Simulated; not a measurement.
# Molecular dynamics of H10C21F4

The input (input.yaml):

```yaml
crystal:
  lattice:
    - [5.048742, 0.0, 0.0]
    - [0.0, 5.048742, 0.0]
    - [0.0, 0.0, 17.835561]
  atoms:
    - { symbol: H, position: [0.4277868, 0.0, 0.0560678] }
    - { symbol: H, position: [0.0722132, 0.0, 0.0560678] }
    - { symbol: H, position: [0.9277868, 0.0, 0.0560678] }
    - { symbol: H, position: [0.5722132, 0.0, 0.0560678] }
    - { symbol: H, position: [0.4277868, 0.5, 0.0560678] }
    - { symbol: H, position: [0.0722132, 0.5, 0.0560678] }
    - { symbol: H, position: [0.9277868, 0.5, 0.0560678] }
    - { symbol: H, position: [0.5722132, 0.5, 0.0560678] }
    - { symbol: C, position: [0.25, 0.0, 0.091654] }
    - { symbol: C, position: [0.75, 0.0, 0.091654] }
    - { symbol: C, position: [0.25, 0.5, 0.091654] }
    - { symbol: C, position: [0.75, 0.5, 0.091654] }
    - { symbol: C, position: [0.25, 0.25, 0.1416945] }
    - { symbol: C, position: [0.75, 0.25, 0.1416945] }
    - { symbol: C, position: [0.25, 0.75, 0.1416945] }
    - { symbol: C, position: [0.75, 0.75, 0.1416945] }
    - { symbol: C, position: [0.0, 0.25, 0.1917349] }
    - { symbol: C, position: [0.5, 0.25, 0.1917349] }
    - { symbol: C, position: [0.0, 0.75, 0.1917349] }
    - { symbol: C, position: [0.5, 0.75, 0.1917349] }
    - { symbol: C, position: [0.0, 0.0, 0.2417754] }
    - { symbol: C, position: [0.5, 0.0, 0.2417754] }
    - { symbol: C, position: [0.0, 0.5, 0.2417754] }
    - { symbol: C, position: [0.5, 0.5, 0.2417754] }
    - { symbol: C, position: [0.25, 0.0969069, 0.2895732] }
    - { symbol: C, position: [0.75, 0.0969069, 0.2895732] }
    - { symbol: C, position: [0.25, 0.4030931, 0.2693888] }
    - { symbol: C, position: [0.75, 0.4030931, 0.2693888] }
    - { symbol: H, position: [0.25, 0.4791182, 0.3271868] }
    - { symbol: H, position: [0.75, 0.4791182, 0.3271868] }
    - { symbol: C, position: [0.2497586, 0.7997984, 0.5260232] }
    - { symbol: F, position: [0.04904, 0.6534335, 0.5011914] }
    - { symbol: F, position: [0.4766645, 0.6992167, 0.5011914] }
    - { symbol: F, position: [0.2233586, 1.0465898, 0.5011914] }
    - { symbol: F, position: [0.2497586, 0.7997984, 0.6005933] }
basis:
  ecutwfc: 420.0
kpoints:
  mp_grid: { grid: [2, 2, 1] }
hamiltonian:
  xc: lda
  pseudopotentials: { kind: paw, paw: { folder: soft_1 } }
scf:
  occupations: { method: fermi_dirac, width: 0.02 }
  lower_state_search: "off"
md:
  timestep: 0.75
  n_steps: 170
  ensemble: nve
  initial_velocities: zero
  seed: 289623
  initial_site_velocities:
    - { site: 30, velocity: [0.0, 0.0, -0.033111] }
    - { site: 31, velocity: [0.0, 0.0, -0.033111] }
    - { site: 32, velocity: [0.0, 0.0, -0.033111] }
    - { site: 33, velocity: [0.0, 0.0, -0.033111] }
    - { site: 34, velocity: [0.0, 0.0, -0.033111] }
  constraints: [{ sites: [0, 1, 2, 3, 4, 5, 6, 7, 8, 9, 10, 11, 12, 13, 14, 15] }]
```

Run as:

```bash
$ dft run input.yaml --threads 1 --pin off --max-ram 3072MiB --backend cpu --events-out ev --progress --plain --runs-dir out
```

It starts from an unrelaxed structure (largest force component 10.11 eV/Å).

Output, in part (step lines):

```
md step     0: t =     0.00 fs  T =  2035.8 K  F+E_penalty+E_count = -8408.19127173 eV  E_kin = 4.999870 eV  conserved = -8403.19140143 eV  (28 SCF iters)
md step     1: t =     0.75 fs  T =  2079.2 K  F+E_penalty+E_count = -8408.29831487 eV  E_kin = 5.106353 eV  conserved = -8403.19196176 eV  (15 SCF iters)
md step     2: t =     1.50 fs  T =  2204.4 K  F+E_penalty+E_count = -8408.60742615 eV  E_kin = 5.413842 eV  conserved = -8403.19358450 eV  (17 SCF iters)
md step     3: t =     2.25 fs  T =  2401.0 K  F+E_penalty+E_count = -8409.09288478 eV  E_kin = 5.896803 eV  conserved = -8403.19608210 eV  (17 SCF iters)
md step     4: t =     3.00 fs  T =  2653.1 K  F+E_penalty+E_count = -8409.71518832 eV  E_kin = 6.515943 eV  conserved = -8403.19924569 eV  (18 SCF iters)
md step     5: t =     3.75 fs  T =  2940.5 K  F+E_penalty+E_count = -8410.42452353 eV  E_kin = 7.221643 eV  conserved = -8403.20288096 eV  (12 SCF iters)
md step     6: t =     4.50 fs  T =  3240.0 K  F+E_penalty+E_count = -8411.16405444 eV  E_kin = 7.957293 eV  conserved = -8403.20676133 eV  (8 SCF iters)
md step     7: t =     5.25 fs  T =  3527.3 K  F+E_penalty+E_count = -8411.87351811 eV  E_kin = 8.662918 eV  conserved = -8403.21060003 eV  (8 SCF iters)
[... lines left out ...]
```

The steps, from the saved trajectory:

| time (fs) | T (K) | potential energy less start (eV) | conserved less start (meV/atom) |
| --- | --- | --- | --- |
| 0 | 2036 | 0.000 | 0.00 |
| 3.75 | 2940 | -2.233 | -0.33 |
| 7.5 | 4088 | -5.067 | -0.78 |
| 11.25 | 3509 | -3.634 | -0.44 |
| 15 | 2520 | -1.194 | -0.11 |
| 18.75 | 2810 | -1.910 | -0.27 |
| 22.5 | 3653 | -3.991 | -0.59 |
| 26.25 | 3519 | -3.660 | -0.50 |
| 30 | 2813 | -1.917 | -0.26 |
| 33.75 | 2694 | -1.624 | -0.25 |
| 37.5 | 3178 | -2.819 | -0.43 |
| 41.25 | 3396 | -3.357 | -0.51 |
| 45 | 2971 | -2.309 | -0.33 |
| 48.75 | 2666 | -1.556 | -0.25 |
| 52.5 | 2905 | -2.148 | -0.39 |
| 56.25 | 3091 | -2.609 | -0.50 |
| 60 | 2791 | -1.868 | -0.38 |
| 63.75 | 2510 | -1.180 | -0.43 |
| 67.5 | 2255 | -0.550 | -0.34 |
| 71.25 | 2335 | -0.748 | -0.41 |
| 75 | 2475 | -1.097 | -0.53 |
| 78.75 | 2078 | -0.119 | -0.41 |
| 82.5 | 1671 | 0.885 | -0.28 |
| 86.25 | 1825 | 0.502 | -0.46 |
| 90 | 1894 | 0.332 | -0.49 |
| 93.75 | 1571 | 1.126 | -0.41 |
| 97.5 | 1264 | 1.885 | -0.33 |
| 101.25 | 1524 | 1.244 | -0.37 |
| 105 | 1936 | 0.222 | -0.64 |
| 108.75 | 1614 | 1.025 | -0.30 |
| 112.5 | 1674 | 0.876 | -0.40 |
| 116.25 | 1928 | 0.252 | -0.39 |
| 120 | 2196 | -0.410 | -0.44 |
| 123.75 | 2275 | -0.604 | -0.46 |
| 127.5 | 2099 | -0.168 | -0.37 |

The run went to its last step. The conserved energy stayed within 0.78 meV per atom of its start (net change -0.37 meV per atom), so the integration is sound. A run of 0.13 ps of so small a system gives no equilibrium averages. Limits of this set-up: coarse k mesh, thin slab, slab without dipole correction, no dispersion correction for a molecule that may bind weakly, PAW files made for another functional.

Mean squared displacements from the first frame to the last: H 0.01 Å², C 0.31 Å², F 6.39 Å².

Last frame:

```xyz
35
Lattice="5.0487 0.0000 0.0000 0.0000 5.0487 0.0000 0.0000 0.0000 17.8356" Properties=species:S:1:pos:R:3
H 2.160 0.000 1.000
H 0.365 0.000 1.000
H 4.684 0.000 1.000
H 2.889 0.000 1.000
H 2.160 2.524 1.000
H 0.365 2.524 1.000
H 4.684 2.524 1.000
H 2.889 2.524 1.000
C 1.262 0.000 1.635
C 3.787 0.000 1.635
C 1.262 2.524 1.635
C 3.787 2.524 1.635
C 1.262 1.262 2.527
C 3.787 1.262 2.527
C 1.262 3.787 2.527
C 3.787 3.787 2.527
C -0.057 1.309 3.386
C 2.560 1.301 3.334
C 0.017 3.639 3.432
C 2.524 3.649 3.422
C 0.038 0.119 4.353
C 2.516 0.147 4.209
C -0.044 2.477 4.213
C 2.567 2.513 4.182
C 1.273 0.396 4.878
C 3.797 0.519 5.117
C 1.276 1.976 4.941
C 3.764 2.118 4.946
H 1.257 2.390 5.927
H 3.669 2.527 5.972
C 1.135 4.379 6.912
F 0.027 4.065 6.349
F 2.205 4.100 6.236
F 1.003 5.680 7.414
F 1.337 3.564 7.916
```

Run time: 21 min on 1 thread of Arm Neoverse V1 (shared host), peak memory 0.7 GiB.
